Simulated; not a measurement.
All-electron atom: Np+ in [Rn] 5f4 6d1 7s1.

Method: scalar-relativistic Kohn-Sham, PBE, spin-polarised, spherical densities, finite nucleus; open shells are filled with parallel spins first (spin-orbit coupling, left out, can overturn this in heavy ions); Fermi nuclear charge, rms radius 5.7436 fm; computed with a radial shooting solver on a logarithmic mesh with Libxc functionals.

Energy parts (hartree):
total: -28748.1691
kinetic: 33915.4177
electron-nucleus: -72844.5571
Hartree: 10661.8726
exchange-correlation: -480.9023

Orbitals (lengths in bohr, moments of r in powers of bohr):
orbital  occ.  eigenvalue (hartree)   <1/r>
1s up       1             -4374.293   125.0
1s down     1             -4374.293   125.0
2s up       1             -821.5914   29.47
2s down     1             -821.5905   29.47
2p up       3             -680.5505   24.49
2p down     3             -680.5497   24.49
3s up       1             -208.3989   10.86
3s down     1             -208.3848   10.86
3p up       3             -169.3267   9.458
3p down     3             -169.3120   9.458
3d up       5             -135.8650   8.764
3d down     5             -135.8534   8.765
4s up       1             -53.64765   4.742
4s down     1             -53.63804   4.742
4p up       3             -40.88077   4.163
4p down     3             -40.87273   4.163
4d up       5             -28.18652   3.761
4d down     5             -28.17767   3.760
4f up       7             -14.80514   3.418
4f down     7             -14.79124   3.418
5s up       1             -12.19576   2.144
5s down     1             -12.14837   2.148
5p up       3              -8.23338   1.847
5p down     3              -8.17030   1.852
5d up       5              -4.09925   1.534
5d down     5              -4.01936   1.540
6s up       1              -2.09098  0.9187
6s down     1              -1.99912  0.9151
6p up       3              -1.13726  0.7281
6p down     3              -1.05529  0.7234
5f up       4              -0.41508  0.9650
7s up       1              -0.36626  0.3441
5f down     0              -0.32452  0.9594
6d up       1              -0.31322  0.4440
7s down     0              -0.30336  0.3402
6d down     0              -0.24555  0.4361

The highest occupied level is 6d up at -8.523 eV. The configuration is held as typed, so some empty levels lie below it. Summed over all electrons, <r^2> = 77.80 bohr^2, which gives a Langevin (diamagnetic) susceptibility term of -61.6 x 10^-6 cm^3/mol. The density falls to 0.001 e/bohr^3 at r = 4.70 bohr. For comparison, the ionisation energy in NIST's Atomic Spectra Database is 11.5 eV (semi-empirical). In exact Kohn-Sham theory the highest level is minus the ionisation energy, but local and semilocal functionals leave it too shallow, through self-interaction and a potential that decays too fast; potentials with the right tail come closer.

The run behind this took 0.48 s of wall time on one thread (processor not recorded).
